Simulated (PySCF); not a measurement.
# HGe(SnH3)3: computed shieldings and shifts

HGe(SnH3)3, GeH10Sn3, point group C1.

Bonds: Ge1-Sn2 2.608 Å, Ge1-Sn3 2.607 Å, Ge1-Sn4 2.614 Å. Ge1 carries H5; Sn2 carries H6, H7, H8; Sn3 carries H9, H10, H11; Sn4 carries H12, H13, H14.

GIAO calculations in PySCF 2.14.0 with density-fitted response routines on the PBE0-D3(BJ)/def2-SVP structure: isolated species, scalar relativity only through the core potential, equivalent atoms averaged; basis pcSseg-1 (pcSseg-2 on Ge, def2-TZVP on Sn).

**Question.** Give the isotropic shieldings (ppm) with B3LYP, PBE, PBE0.

**Answer.** 
| atoms | environment | B3LYP | PBE | PBE0 |
| --- | --- | --- | --- | --- |
| Ge1 | germanium bonded to 3 Sn, H | 1691 | 1686 | 1765 |
| H6/H7/H8/H9/H10/H11/H12/H13/H14 | hydrogen on a Sn bonded to Ge | 26.84 | 26.49 | 26.67 |
| H5 | hydrogen on a germanium bonded to 3 Sn | 28.03 | 27.58 | 27.94 |
| HOMO–LUMO gap (eV) | – | 6.04 | 4.78 | 6.52 |

**Question.** And the chemical shifts, against references computed in the same way?

**Answer.** 
| atoms | nucleus, reference | B3LYP | PBE | PBE0 |
| --- | --- | --- | --- | --- |
| H6/H7/H8/H9/H10/H11/H12/H13/H14 | 1H, TMS | 4.54 | 4.71 | 4.59 |
| H5 | 1H, TMS | 3.35 | 3.62 | 3.33 |

**Question.** Which part of the shielding of Ge1 depends on the functional?

**Answer.** Diamagnetic: B3LYP 2759, PBE 2759, PBE0 2759 ppm; paramagnetic: B3LYP -1068, PBE -1073, PBE0 -994 ppm. The diamagnetic part, set mainly by inner electrons, hardly moves; the paramagnetic part goes with low-lying magnetically allowed excitations and carries the spread.

Sn is described by an effective core potential, so it has no shielding of its own here; spin–orbit effects on the atoms bonded to it, which can be large, are absent, and the values of these neighbours are rough. Relativistic effects, spin–orbit coupling among them, are left out; they matter for Ge and for the light atoms bonded to it.

Timing: 3 timed runs behind this (inputs of 14 atoms) took 62 to 74 s of wall time each, on one thread of Arm Neoverse V2. The hosts were shared with other jobs.
